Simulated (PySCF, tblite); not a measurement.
Isomers of C8H9NSi, one GFN2-xTB conformer each. Single-point energies are computed at PBE0/pcSseg-1 (PySCF, gas phase, no added dispersion term), electronic only.

Task: Rank them by PBE0/pcSseg-1 energy, lowest first (kJ/mol).
A. `[CH3:1][C:2]#[C:3]/[CH:4]=[CH:5]/[C:6]([C:7]#[N:8])=[CH:9]\[SiH3:10]` with C4–C5–C6–C7 1°
B. `[N:1]#[C:2][C:3]1(/[CH:4]=[CH:5]\[SiH3:6])[CH:7]=[CH:8][CH:9]=[CH:10]1` with C2–C3–C4–C5 -160°
C. `[N:1]#[C:2][C:3]1(/[CH:4]=[CH:5]/[SiH3:6])[CH:7]=[CH:8][CH:9]=[CH:10]1` with C2–C3–C4–C5 129°
D. `[CH:1]#[C:2][C:3](=[CH2:4])[C:5](=[CH2:6])[SiH2:7][CH2:8][C:9]#[N:10]` with C2–C3–C5–C6 2°, C3–C5–Si7–C8 180°, C5–Si7–C8–C9 179°

Result: C (0.0), B (13.2), A (71.5), D (89.4).

As drawn, the lowest has a quaternary carbon, which the highest lacks; the highest has a C≡C bond, which the lowest lacks. N#CC1(/C=C/[SiH3])C=CC=C1 and N#CC1(/C=C\[SiH3])C=CC=C1 are stereoisomers, 13.2 kJ/mol apart in the conformers taken. GFN2-xTB itself gives, in the same order: 0.0, 3.5, 77.2, 148.3. Both levels put the same isomer lowest; measured from each level's own lowest isomer, the values differ by up to 58.9 kJ/mol (C#CC(=C)C(=C)[SiH2]CC#N: 148.3 against 89.4).

Task: Which frontier levels, dipoles and rotational constants go with these structures?

Result: 
| SMILES | HOMO (eV, PBE0/pcSseg-1) | LUMO (eV) | dipole (D) | A, B, C (MHz) |
| --- | --- | --- | --- | --- |
| N#CC1(/C=C/[SiH3])C=CC=C1 | -7.11 | -1.55 | 4.01 | 1835, 689.2, 577.6 |
| N#CC1(/C=C\[SiH3])C=CC=C1 | -7.11 | -1.63 | 3.62 | 1860, 947.2, 751.5 |
| CC#C/C=C/C(C#N)=C\[SiH3] | -6.84 | -2.43 | 4.38 | 1435, 515.4, 381.8 |
| C#CC(=C)C(=C)[SiH2]CC#N | -7.30 | -1.73 | 4.54 | 3655, 484.0, 430.7 |

Task: What happens when harmonic zero-point energies from GFN2-xTB frequencies are added?

Result: 
| SMILES | ZPE (kJ/mol) | electronic (kJ/mol) | with ZPE (kJ/mol) |
| --- | --- | --- | --- |
| N#CC1(/C=C/[SiH3])C=CC=C1 | 355.0 | 0.0 | 0.0 |
| N#CC1(/C=C\[SiH3])C=CC=C1 | 356.2 | 13.2 | 14.4 |
| CC#C/C=C/C(C#N)=C\[SiH3] | 347.8 | 71.5 | 64.3 |
| C#CC(=C)C(=C)[SiH2]CC#N | 352.7 | 89.4 | 87.1 |

The zero-point energies span 8.4 kJ/mol. The order is unchanged.

Task: As an exercise, what shares would exp(−E/RT) give at 500 K from these electronic energies alone (no entropy, no degeneracies)?

Result: RT = 4.157 kJ/mol: N#CC1(/C=C/[SiH3])C=CC=C1 96.0 %, N#CC1(/C=C\[SiH3])C=CC=C1 4.0 %, CC#C/C=C/C(C#N)=C\[SiH3] under 0.1 %, C#CC(=C)C(=C)[SiH2]CC#N under 0.1 %.

Wall-clock times with 19 atoms in the input: PBE0/pcSseg-1 NMR shielding in PySCF (4 runs), 50 s to 1.8 min each. They ran on one thread of Arm Neoverse N1 or Arm Neoverse V2. The times give a sense of scale. The hosts were shared with other jobs, which can slow a run.
